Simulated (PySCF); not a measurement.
## SiGeH5NO

SiGeH5NO is a germylene (divalent Ge1, bonded to 1 N + 1 O), neutral, singlet. The structure, one conformer, was relaxed in the gas phase by PBE0-D3(BJ)/def2-SVP. No frequency run checks that it is a minimum.

SMILES: [OH][Ge][NH][SiH3]

```xyz
9

Ge    1.264    0.730   -1.173
N     0.184   -0.077    0.101
Si   -1.562   -0.031    0.131
O     2.868    0.250   -0.543
H     0.632   -0.597    0.856
H    -2.161   -1.402    0.079
H    -1.987    0.739   -1.076
H    -2.094    0.645    1.356
H     2.901   -0.281    0.262
```
(Å; atoms numbered from 1)

Shieldings: GIAO PBE0/pcSseg-2. Shifts are against computed references at the same level: H TMS (σ 31.24 ppm), Si TMS (σ 341.3 ppm). Core levels by delta-SCF with SCAN, pcX-2 on the ionised atom and pcseg-1 elsewhere, spin-free X2C (2p3/2 is the spin-free 2p value less a third of a first-order spin-orbit splitting); from the vacuum level, for chosen atoms.

(1) Give the shieldings and core levels atom by atom.

(2) By CAM-B3LYP/def2-SVPD (TDDFT singlets, Tamm-Dancoff triplets, ionisation by delta-SCF), where does absorption start, and what does vertical ionisation take?

Results:

(1) 
| atoms | bonded to | σ (ppm) | δ (ppm) | core level (eV) |
| --- | --- | --- | --- | --- |
| Ge1 | 1 N + 1 O | 1107.7 | - | - |
| N2 | 1 Ge + 1 Si + 1 H | 123.4 | - | 1s 404.16 |
| Si3 | 1 N + 3 H | 402.6 | -61.3 | 2p3/2 107.10 |
| O4 | 1 Ge + 1 H | 136.3 | - | 1s 537.78 |
| H5 | 1 N | 27.71 | 3.53 | - |
| H6 H7 H8 | 1 Si | 26.40 | 4.84 | - |
| H9 | 1 O | 27.14 | 4.11 | - |

Values are those of this one static structure, with the three H of a rotating XH3 group averaged; atoms that internal rotation interchanges would show their mean in an NMR spectrum.

(2) The lowest singlet lies at 5.20 eV (f 0.078), the strongest of the first 6 at 5.77 eV (f 0.078), the lowest triplet at 3.56 eV; vertical ionisation takes 9.92 eV.

Shieldings and excitations lack spin-orbit coupling, which matters at and next to atoms heavier than Zn.

Time and hardware: 3 timed runs behind this (inputs of 9 atoms) needed 14 to 64 s of wall time each, on one thread of Arm Neoverse V1. Of these: PBE0/pcSseg-2 NMR shielding, 32 s; TDDFT CAM-B3LYP/def2-SVPD, 64 s. This isn't a like-for-like benchmark. The hosts were shared, so the times are rough.
